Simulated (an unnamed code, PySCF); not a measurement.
fluoroethylene carbonate (C3H3FO3), singlet, geometry from GFN2-xTB. Base run: PySCF with CASSCF(6,4)/STO-3G.

Input for PySCF:
```python
from pyscf import gto, scf, mcscf
import numpy

mol = gto.Mole()
mol.atom = '''
    O     2.281717    0.001831    0.240365
    C     1.130468    0.101353    0.009170
    O     0.457766    1.252666   -0.122668
    C    -0.898086    1.008072   -0.427051
    C    -1.013415   -0.524625   -0.315933
    F    -1.710276   -0.859352    0.813975
    O     0.291789   -0.958015   -0.198851
    H    -1.535571    1.505108    0.308109
    H    -1.118828    1.375353   -1.432511
    H    -1.517088   -1.026956   -1.149261
'''
mol.basis = 'sto-3g'
mol.charge = 0
mol.spin = 0
mol.verbose = 4
mol.build()

mf = scf.RHF(mol)
mf.kernel()
mc = mcscf.CASSCF(mf, 4, 6)
mc.fix_spin_(ss=0.0)
mc.kernel()
occ = numpy.linalg.eigvalsh(mc.fcisolver.make_rdm1(mc.ci, mc.ncas, mc.nelecas))[::-1]
ss = mc.fcisolver.spin_square(mc.ci, mc.ncas, mc.nelecas)[0]
print('natural occupations', occ.round(4), ' <S^2>', round(ss, 4))
```

Programs used: unnamed code, PySCF; a row that names a program was run with it.

The base run was repeated with changes; each row names its change, and settings that it needs were set with it.

```
change                                            ΔE vs base (kcal/mol)                           natural occupations  <S^2> of the state        outcome
------------------------------------------------  ---------------------  --------------------------------------------  ------------------  -------------
base                                                              0.000                           2.00 2.00 1.92 0.09                0.00      converged
start = MP2 natural orbitals                                          -                                             -                   -  not converged
active space = 6 electrons, 7 orbitals                              ___                                           ___                0.00      converged
active space = 4 electrons, 5 orbitals                              ___                                           ___                0.00      converged
active space = 8 electrons, 9 orbitals                           -44.93  1.98 1.98 1.98 1.92 0.08 0.02 0.02 0.02 0.00                0.00      converged
solver = newton                                                   0.000                           2.00 2.00 1.92 0.09                0.00      converged
state_average = 2 states                                           1.58                                             -                   -      converged
orbitals = fixed (CASCI); correction = SC-NEVPT2                    ___                                           ___                0.00      converged
active space = 2 electrons, 3 orbitals                             1.41                                1.91 0.09 0.00                0.00      converged
code = unnamed                                                     0.017                                             -                   -      converged
conv_tol = 1e-5                                                   0.001                           2.00 2.00 1.92 0.09                0.00      converged
```

**Question.** What belongs in the gaps?

**Answer.** 
- active space = 6 electrons, 7 orbitals, ΔE vs base (kcal/mol): -31.97
- active space = 6 electrons, 7 orbitals, natural occupations: 1.98 1.98 1.93 0.07 0.02 0.02 0.00
- active space = 4 electrons, 5 orbitals, ΔE vs base (kcal/mol): -18.07
- active space = 4 electrons, 5 orbitals, natural occupations: 1.98 1.92 0.08 0.02 0.00
- orbitals = fixed (CASCI); correction = SC-NEVPT2, ΔE vs base (kcal/mol): -164.9
- orbitals = fixed (CASCI); correction = SC-NEVPT2, natural occupations: 2.00 2.00 1.96 0.04

Active orbitals are taken around the Fermi level unless the row says otherwise; CASSCF can end in different local minima, and two programs can end on different orbitals. State-averaged rows give the lowest state.
